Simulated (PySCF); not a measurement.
CH7ClOSi2, SMILES C(O[SiH2]Cl)[SiH3]. Heavy atoms are numbered as in [SiH3:1][CH2:2][O:3][SiH2:4][Cl:5]. Hydrogens are named by the atom that carries them.

Coordinates come from a B3LYP-D3(BJ)/def2-SVP optimisation. This is a generated structure with no PubChem entry under its InChIKey; it may be hypothetical. Other conformers were not sampled.

Method: PBE/def2-TZVP in PySCF.

ESP charges are fitted to the potential on shells at 1.4 to 2.0 van der Waals radii. Atomic charges (e), one atom of each kind:

```json
[
 {"atom": "Si1 (SiH3)", "IAO": "0.55", "ESP fit": "0.25", "meta-Löwdin": "0.42", "Mulliken": "0.13"},
 {"atom": "C2 (CH2)", "IAO": "-0.33", "ESP fit": "-0.15", "meta-Löwdin": "-0.23", "Mulliken": "-0.16"},
 {"atom": "O3", "IAO": "-0.61", "ESP fit": "-0.21", "meta-Löwdin": "-0.57", "Mulliken": "-0.29"},
 {"atom": "Si4 (SiH2)", "IAO": "0.97", "ESP fit": "0.18", "meta-Löwdin": "0.85", "Mulliken": "0.41"},
 {"atom": "Cl5", "IAO": "-0.32", "ESP fit": "-0.13", "meta-Löwdin": "-0.30", "Mulliken": "-0.24"},
 {"atom": "H on Si1", "IAO": "-0.11", "ESP fit": "-0.07", "meta-Löwdin": "-0.08", "Mulliken": "-0.02"},
 {"atom": "H on C2", "IAO": "0.16", "ESP fit": "0.12", "meta-Löwdin": "0.13", "Mulliken": "0.13"},
 {"atom": "H on Si4", "IAO": "-0.12", "ESP fit": "0.02", "meta-Löwdin": "-0.08", "Mulliken": "-0.01"}
]
```

Computed Mayer and Wiberg (Löwdin basis) orders of the bonds:
| bond | Mayer | Wiberg |
|---|---|---|
| Si1–C2 | 1.00 | 1.19 |
| C2–O3 | 0.93 | 1.46 |
| O3–Si4 | 1.24 | 1.63 |
| Si4–Cl5 | 1.15 | 1.82 |
